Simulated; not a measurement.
**Molecular dynamics, step by step**

CH₃BrF₂ (SMILES Br.FCF), singlet, CAM-B3LYP-D4/def2-SVP. Settings (timestep in fs, temperature in K, friction in 1/fs; T counts 21 degrees of freedom, while the starting velocities carry no drift of the centre of mass, so T starts below the set value):

```yaml
hamiltonian: {xc: {name: CAM-B3LYP}, dispersion: d4}
md: {n_steps: 80, timestep: 0.5, temperature: 1000, ensemble: nvt_langevin, seed: 110, friction: 0.05, initial_velocities: maxwell_boltzmann}
```

Start (the SMILES describes the start alone):

```
7
angstrom
Br -0.2476 0.7823 -2.8331
H -0.3279 -0.3322 -1.9506
F 0.0462 -1.0737 0.0912
C 0.1760 -0.0441 0.9722
F -0.9985 0.1140 1.6127
H 0.9479 -0.3112 1.6976
H 0.4040 0.8648 0.4100
```

| step | time (fs) | potential energy less the start (meV) | kinetic energy (meV) | T (K) |
| --- | --- | --- | --- | --- |
| 0 | 0.00 | 0.0 | 775.6 | 857 |
| 5 | 2.50 | 183.1 | 558.2 | 617 |
| 10 | 5.00 | 176.9 | 583.0 | 644 |
| 15 | 7.50 | 264.4 | 433.5 | 479 |
| 20 | 10.00 | 274.1 | 565.5 | 625 |
| 25 | 12.50 | 229.8 | 561.2 | 620 |
| 30 | 15.00 | 382.0 | 465.1 | 514 |
| 35 | 17.50 | 298.2 | 794.4 | 878 |
| 40 | 20.00 | 180.2 | 995.4 | 1100 |
| 45 | 22.50 | 270.5 | 927.4 | 1025 |
| 50 | 25.00 | 276.3 | 820.3 | 907 |
| 55 | 27.50 | 362.3 | 710.5 | 785 |
| 60 | 30.00 | 245.0 | 1129.1 | 1248 |
| 65 | 32.50 | 521.2 | 842.8 | 931 |
| 70 | 35.00 | 495.5 | 942.0 | 1041 |
| 75 | 37.50 | 447.4 | 936.6 | 1035 |
| 80 | 40.00 | 358.7 | 875.4 | 967 |

Step 5, positions (Å) and forces (eV/Å):

```json
{"atom": "Br1", "x": "-0.248", "y": "0.779", "z": "-2.839", "Fx": "0.211", "Fy": "1.725", "Fz": "-1.291"}
{"atom": "H2", "x": "-0.382", "y": "-0.296", "z": "-2.026", "Fx": "-0.187", "Fy": "-1.745", "Fz": "1.396"}
{"atom": "F3", "x": "0.061", "y": "-1.057", "z": "0.079", "Fx": "-0.270", "Fy": "0.532", "Fz": "0.284"}
{"atom": "C4", "x": "0.174", "y": "-0.038", "z": "0.995", "Fx": "0.305", "Fy": "-2.107", "Fz": "1.065"}
{"atom": "F5", "x": "-1.011", "y": "0.113", "z": "1.650", "Fx": "1.107", "Fy": "-0.229", "Fz": "-0.404"}
{"atom": "H6", "x": "1.037", "y": "-0.371", "z": "1.683", "Fx": "-1.358", "Fy": "0.645", "Fz": "-0.442"}
{"atom": "H7", "x": "0.409", "y": "0.856", "z": "0.465", "Fx": "0.192", "Fy": "1.180", "Fz": "-0.608"}
```

Step 20, positions (Å) and forces (eV/Å):

| atom | x | y | z | Fx | Fy | Fz |
| --- | --- | --- | --- | --- | --- | --- |
| Br1 | -0.225 | 0.774 | -2.843 | -0.226 | -0.989 | 0.829 |
| H2 | -0.463 | -0.349 | -1.907 | 0.252 | 1.005 | -0.775 |
| F3 | 0.113 | -1.010 | 0.063 | -0.208 | 0.021 | 0.832 |
| C4 | 0.209 | -0.072 | 1.034 | -2.722 | 2.867 | -1.207 |
| F5 | -1.005 | 0.118 | 1.728 | 1.819 | -1.050 | -1.045 |
| H6 | 0.997 | -0.245 | 1.712 | 1.102 | -1.028 | 1.248 |
| H7 | 0.385 | 0.928 | 0.541 | -0.017 | -0.826 | 0.118 |

Step 70, positions (Å) and forces (eV/Å):

```csv
atom,x,y,z,Fx,Fy,Fz
Br1,-0.111,0.794,-2.743,-0.687,-0.589,1.167
H2,-0.750,0.120,-1.576,0.723,0.539,-1.179
F3,0.190,-0.874,0.099,0.809,0.507,0.047
C4,0.336,0.109,1.079,-3.150,-3.645,-0.406
F5,-0.865,-0.012,1.733,0.651,0.738,0.459
H6,1.101,-0.300,1.758,0.512,1.138,-0.184
H7,0.267,1.023,0.524,1.143,1.311,0.098
```

Last step (80):

Br1  (-0.110, 0.814, -2.724)
H2  (-0.876, 0.338, -1.675)
F3  (0.208, -0.827, 0.109)
C4  (0.354, 0.107, 1.060)
F5  (-0.862, -0.036, 1.778)
H6  (1.279, -0.035, 1.757)
H7  (0.338, 1.120, 0.602)
(Å)

The run took about 2.3 min on 4 CPU threads of an AMD EPYC 7R43 (shared host).
